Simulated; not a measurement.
`[Li][OH]` + `O=C/C=C\O` → `[Li-]1[O]C=CC=[O+]1` + H₂O at 298.15 K and 1 bar (ligand exchange at a Li–O bond).

Program: an electronic-structure code. Geometries: PBE0-D4/def2-TZVP. ΔE: electronic, gas phase. CBS: MP2 limit from def2 TZ/QZ plus the TZ coupled-cluster correction, frozen cores. This one scheme is used for every species. For Li outer-core shells are correlated without core-valence functions, which leaves a few kJ/mol of doubt a bond. One conformer a species, not always the lowest.

```json
{"species": "`[Li][OH]`", "CCSD(T)/CBS energy (Eh)": "-83.31445", "H − E (kJ/mol)": "45.1", "S (J/(mol·K))": "208.8"}
{"species": "`O=C/C=C\\O`", "CCSD(T)/CBS energy (Eh)": "-266.88308", "H − E (kJ/mol)": "192.4", "S (J/(mol·K))": "289.0"}
{"species": "`[Li-]1[O]C=CC=[O+]1`", "CCSD(T)/CBS energy (Eh)": "-273.87736", "H − E (kJ/mol)": "170.1", "S (J/(mol·K))": "300.7"}
{"species": "H₂O", "CCSD(T)/CBS energy (Eh)": "-76.37941", "H − E (kJ/mol)": "66.4", "S (J/(mol·K))": "188.7"}
```

H − E and S are ideal-gas, rigid-rotor, harmonic terms from PBE0-D4/def2-TZVP, for one conformer and one mirror image of each species. 1 Eh = 2625.50 kJ/mol, R = 8.31446 J/(mol·K).

Question: By hand: ΔE, ΔH, ΔS and ΔG.

Answer: ΔE = (-273.87736) + (-76.37941) − (-83.31445) − (-266.88308) = -0.05924 Eh = -155.5 kJ/mol. Δ(H − E) = 170.1 + 66.4 − 45.1 − 192.4 = -1.0, so ΔH = -156.5 kJ/mol. ΔS = 300.7 + 188.7 − 208.8 − 289.0 = -8.4 J/(mol·K). ΔG = -156.5 − 298.15 × (-8.4)/1000 = -154.0 kJ/mol.

Question: By hand: the equilibrium constant, and the temperature at which ΔG would vanish if ΔH and ΔS stayed fixed.

Answer: log₁₀ K = −ΔG/(RT ln 10) = 27.0. ΔG = 0 at ΔH/ΔS = 18631 K, far beyond where these terms or the molecules hold.

The number of gas molecules stays the same, so ΔS is small and ΔH decides. A doubt of 5 kJ/mol in ΔE shifts log₁₀ K by 0.9 here. Other conformers and mirror images would add mixing entropy, several J/(mol·K) or more a flexible species. These are equilibria of isolated gas molecules and say nothing of rates. Largest T1 diagnostic: 0.018 (customary marks: 0.02 for closed shells, 0.045 for open ones).

Wall times of runs on species here (3 to 9 atoms): PBE0-D4/def2-TZVP relaxation (4 runs), 0.8 to 27 s each; PBE0-D4/def2-TZVP vibrational analysis (4 runs), 0.8 s to 3.9 min each. They ran on 2 threads of AMD EPYC 7R13 (where recorded). Some hosts were shared, so the times are rough. The program was a development build.
